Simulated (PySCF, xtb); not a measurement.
C₅H₆O₂, SMILES C(=O)CC1=COC1. Other conformers were not sampled.

Harmonic wavenumbers (cm⁻¹) from GFN2-xTB run with xtb at its own minimum, in rising order: 33, 47, 160, 296, 360, 444, 472, 694, 789, 864, 946, 959, 967, 1011, 1029, 1058, 1065, 1116, 1162, 1230, 1235, 1289, 1372, 1423, 1427, 1701, 1794, 2768, 2980, 2989, 2995, 3003, 3151.

Q: What does PBE0-D3(BJ)/def2-SVP (PySCF) give at its own minimum? (Estimate from the structure and the level; the computed values follow.)

A: 45, 66, 167, 310, 390, 458, 478, 694, 848, 889, 936, 981, 996, 1020, 1075, 1097, 1124, 1169, 1233, 1263, 1325, 1351, 1407, 1420, 1461, 1747, 1888, 2906, 3058, 3086, 3131, 3161, 3242. Paired by order, the mean absolute difference is 49 cm⁻¹ and the zero-point energies are 61.2 and 63.5 kcal/mol.
